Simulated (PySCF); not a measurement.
C2H10Si2. Atoms are numbered in the order given.

```xyz
14

Si     1.7993     0.0978     0.0000
Si    -0.4932    -0.4230     0.0000
C     -1.3098     0.2728     1.5524
C     -1.3098     0.2728    -1.5524
H      2.4862    -0.4516     1.2120
H      2.4862    -0.4516    -1.2120
H      1.9931     1.5843     0.0000
H     -0.6298    -1.9175     0.0000
H     -0.8572    -0.1428     2.4666
H     -2.3855     0.0312     1.5684
H     -1.2089     1.3695     1.5935
H     -1.2089     1.3695    -1.5935
H     -0.8572    -0.1428    -2.4666
H     -2.3855     0.0312    -1.5684
```

The structure is a stationary point at r2SCAN-D4/def2-SVP.

Calculation: PBE0/def2-TZVP (PySCF).

ESP charges are fitted to the potential on shells at 1.4 to 2.0 van der Waals radii. Atomic charges (e):

```csv
atom,meta-Löwdin,IAO,ESP fit,Löwdin,Mulliken
Si1,0.17,0.26,-0.12,0.12,0.00
Si2,0.56,0.68,0.76,0.14,0.22
C3,-0.59,-0.72,-0.74,-0.46,-0.49
C4,-0.59,-0.72,-0.74,-0.46,-0.49
H5,-0.07,-0.10,-0.02,-0.03,-0.02
H6,-0.07,-0.10,-0.02,-0.03,-0.02
H7,-0.08,-0.11,-0.01,-0.03,-0.02
H8,-0.10,-0.13,-0.19,-0.02,-0.03
H9,0.13,0.16,0.17,0.13,0.15
H10,0.13,0.16,0.18,0.13,0.14
H11,0.13,0.16,0.18,0.13,0.14
H12,0.13,0.16,0.18,0.13,0.14
H13,0.13,0.16,0.17,0.13,0.15
H14,0.13,0.16,0.18,0.13,0.14
```

Task: Give the Mayer and Wiberg (Löwdin basis) orders of the bonds. (The exact figures need the calculation; the answer reports its results.)

Result: 
| bond | Mayer | Wiberg |
|---|---|---|
| Si1–Si2 | 0.98 | 1.10 |
| Si2–C3 | 0.99 | 1.21 |
| Si2–C4 | 0.99 | 1.21 |
| Si1–H5 | 0.95 | 0.96 |
| Si1–H6 | 0.95 | 0.96 |
| Si1–H7 | 0.94 | 0.96 |
| Si2–H8 | 0.95 | 0.89 |
| C3–H9 | 0.95 | 0.90 |
| C3–H10 | 0.95 | 0.90 |
| C3–H11 | 0.95 | 0.90 |
| C4–H12 | 0.95 | 0.90 |
| C4–H13 | 0.95 | 0.90 |
| C4–H14 | 0.95 | 0.90 |
